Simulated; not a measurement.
Reactions of `[CH3][GaH][SH]`.

Computed with an electronic-structure code on PBE0-D4/def2-TZVP structures; ΔE is electronic, products minus reactants. CCSD(T)/CBS is the MP2 limit (def2-TZVPP, def2-QZVPP) plus CCSD(T) − MP2 in def2-TZVPP, frozen cores. This one scheme is used for every species, atoms too. Functionals use def2-TZVPP. Open shells (•) are unrestricted, without spin–orbit coupling. For Ga outer-core shells are correlated without core-valence functions, so the limit isn't a true one: a few kJ/mol of doubt a bond, and 10 to 20 or more in all where bonds break to atoms. Scalar relativity is left out up to krypton. One conformer a species, not always the lowest. Close contacts that the SMILES don't draw, and that count in the energies: S···B 2.15 Å in `CBCS`; Ga···S 2.62 Å in `S[CH2][GaH2]`.

| reaction | CCSD/CBS(def2) (eV) | ωB97M-V (eV) | CCSD(T)/CBS(def2) (eV) |
| --- | --- | --- | --- |
| `[CH3][GaH][SH]` + CH₃NH₂ → `C[NH][GaH][CH3]` + H₂S | 0.51 | 0.55 | 0.50 |
| `[CH3][GaH][SH]` + H–F → `[CH3][GaH][F]` + H₂S | 0.03 | -0.05 | 0.06 |
| `[CH3][GaH][SH]` + H₂ → `[SH][GaH2]` + CH₄ | -0.33 | -0.35 | -0.29 |
| `[CH3][GaH][SH]` + CH₃OH → `C[O][GaH][CH3]` + H₂S | 0.39 | 0.38 | 0.38 |
| `[CH3][GaH][SH]` + `CBCCF` → `[CH3][GaH][CH2]F` + `CBCS` | 1.52 | 1.44 | 1.45 |
| `[CH3][GaH][SH]` + H• → `[CH3][Ga][SH]`• + H₂ | -1.01 | -1.05 | -1.00 |
| `[CH3][GaH][SH]` → `[CH2]` (triplet) + `[SH][GaH2]` | 4.81 | 4.90 | 4.93 |
| `[CH3][GaH][SH]` → `S[CH2][GaH2]` | 1.62 | 1.57 | 1.59 |
| `[CH3][GaH][SH]` + `N=C=O` → `[CH3][GaH][N]=C=O` + H₂S | 0.04 | 0.09 | 0.07 |
| `[CH3][GaH][SH]` + `[CH3][Al]([F])[SH]` → `C[S][Al]([CH3])[F]` + `[SH][GaH2]` | 0.65 | 0.60 | 0.65 |

Largest T1 diagnostic: 0.018, for `N=C=O`.

Wall times of runs on species here (2 to 13 atoms): PBE0-D4/def2-TZVPP single point (21 runs), 0.05 to 6.5 s each on 2 to 4 threads; CCSD(T)/def2-QZVPP single point (7 runs), 0.15 to 87 s each on 2 threads; PBE0-D4/def2-TZVP relaxation (21 runs), 0.15 to 76 s each on 2 to 4 threads; PBE0-D4/def2-TZVP vibrational analysis (19 runs), 0.15 s to 3.7 min each on 2 to 4 threads. They ran on various AMD EPYC, Arm Neoverse and Intel Xeon processors (where recorded). Some hosts were shared with other jobs. The program was a development build.
